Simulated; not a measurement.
C2H6ClGe, charge +1, singlet, at a GFN2-xTB geometry (a state made from the parent by changing its charge); the program with HF/6-31G.

The input:
Input:
```yaml
crystal:
  periodic: [false, false, false]
  atoms:
    - {symbol: C, position_ang: [-1.61983104, -1.34966881, 0.28759871]}
    - {symbol: Ge, position_ang: [0.03645847, -0.26158387, 0.06499447]}
    - {symbol: C, position_ang: [1.92849915, -0.85963038, 0.26358583]}
    - {symbol: Cl, position_ang: [-0.23977376, 1.71698191, -0.42805460]}
    - {symbol: H, position_ang: [-1.58949642, -1.87893418, 1.24142083]}
    - {symbol: H, position_ang: [-1.67573651, -2.08521378, -0.51753591]}
    - {symbol: H, position_ang: [-2.48749266, -0.68919180, 0.24763680]}
    - {symbol: H, position_ang: [2.59070208, -0.06829497, -0.09135208]}
    - {symbol: H, position_ang: [2.12909161, -1.06527454, 1.31715606]}
    - {symbol: H, position_ang: [2.09040585, -1.77530393, -0.30732777]}
basis:
  gaussian:
    orbitals: 6-31G
    point_charges:
      - {charge: 1.0, position_ang: [5.4781, 0.4799, -1.0013]}
hamiltonian:
  xc: hf
total_charge: 1
```

Predict the main parts of the log of this run.


```
Functional definition: HF
839 factors; integrals over basis functions are off by at most 2.5e-4 eV
mean field evaluation 1: about -71110.3586 eV, gradient 3.2e1 eV
mean field evaluation 2: about -71110.4157 eV, gradient 3.2e1 eV
mean field evaluation 4: about -71113.3188 eV, gradient 2.8e0 eV
mean field evaluation 8: about -71113.3435 eV, gradient 1.4e-4 eV
mean field -71113.34350269 eV, -2613.3671713682 hartree, gradient 2.2e-5 eV, S^2 0.000000; 0 other end points of the search recorded, 0 dependent functions left out
reference -71113.34350269 eV, -2613.3671713682 hartree; 33, 33 occupied and 39, 39 virtual orbitals, 839 factors
Total energy: -71113.34350269 eV, -2613.3671713682 hartree
```
